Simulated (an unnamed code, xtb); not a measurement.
CH3AlFO: which of two isomers lies lower

We compare X, `[CH2][Al]([OH])[F]`, a doublet, with Y, `[CH2][O][AlH][F]`, a doublet. Both are isolated molecules in the gas phase, relaxed with BLYP-D3(BJ)/def2-SVP; the shapes shown needn't be the lowest conformers.

X (Å):

```yaml
atoms:
  - { symbol: C, position_ang: [-1.5982, 0.1184, -0.2872] }
  - { symbol: Al, position_ang: [-0.0994, 0.5486, 0.8324] }
  - { symbol: F, position_ang: [-0.3154, 1.0011, 2.4376] }
  - { symbol: O, position_ang: [1.4846, 0.4694, 0.1838] }
  - { symbol: H, position_ang: [-1.4926, -0.1822, -1.3452] }
  - { symbol: H, position_ang: [2.2836, 0.6745, 0.6976] }
  - { symbol: H, position_ang: [-2.6501, 0.1431, 0.0492] }
```

Y (Å):

```xyz
7

C    -4.4428   -0.8510    0.2902
Al   -1.6551   -0.2309    0.9166
F    -0.7931   -1.4882    0.2175
O    -3.3681   -0.2061    0.7818
H    -5.4289   -0.4031    0.4805
H    -4.3134   -1.7870   -0.2762
H    -0.9489    0.9301    1.6949
```

Problem. Estimate E(Y) − E(X) at the level CCSD(T)/def2-SVP + ΔMP2/def2-TZVPP.

Solution. Calculated at CCSD(T)/def2-SVP + ΔMP2/def2-TZVPP: E(Y) − E(X) = +23.2 kcal/mol, so structure X lies lower.

Level by level:

```csv
level,geometry,E(Y) − E(X) (kcal/mol),departure from the last row (kcal/mol),"job, with rough time for the two"
BLYP-D3(BJ)/def2-SVP,BLYP-D3(BJ)/def2-SVP,+13.2,−10.0,"optimisation, 2.6 min"
HF/def2-SVP,BLYP-D3(BJ)/def2-SVP,+19.4,−3.8,part of the CCSD(T) run
MP2/def2-SVP,BLYP-D3(BJ)/def2-SVP,+20.0,−3.2,part of the CCSD(T) run
CCSD(T)/def2-SVP,BLYP-D3(BJ)/def2-SVP,+18.5,−4.7,single point
CCSD(T)/def2-SVP + ΔMP2/def2-TZVPP,BLYP-D3(BJ)/def2-SVP,+23.2,,"single point, 66 s"
```

As drawn, Y has 1 C–O, 1 Al–H in place of 1 C–Al, 1 O–H.

The levels shown agree on the order. The largest departure from CCSD(T)/def2-SVP + ΔMP2/def2-TZVPP is that of BLYP-D3(BJ)/def2-SVP, 10.0 kcal/mol. Levels run at GFN2-xTB geometries aren't shown. The last row adds to CCSD(T) the change of the MP2 difference between the two basis sets, here +4.7 kcal/mol, a large step that makes the value less sure.

With harmonic frequencies from BLYP-D3(BJ)/def2-SVP (ideal gas, rigid rotor, one conformer each, 298.15 K, 1 atm): on the last row, ΔE + ΔZPE = +21.6, ΔH = +21.9, ΔG = +21.1 kcal/mol.

Open shells are spin-unrestricted. The correlated steps freeze 8 core orbitals. Programs: unnamed code; the last row on 1 thread of Intel(R) Xeon(R) Processor @ 2.50GHz (Skylake/Cascade Lake) on a shared host.

Time and hardware: 14 timed runs behind this (inputs of 7 atoms), on one thread of Intel Xeon at 2.5 GHz (Skylake/Cascade Lake). The machines were shared, so the times are rough. The unnamed code was a development build.
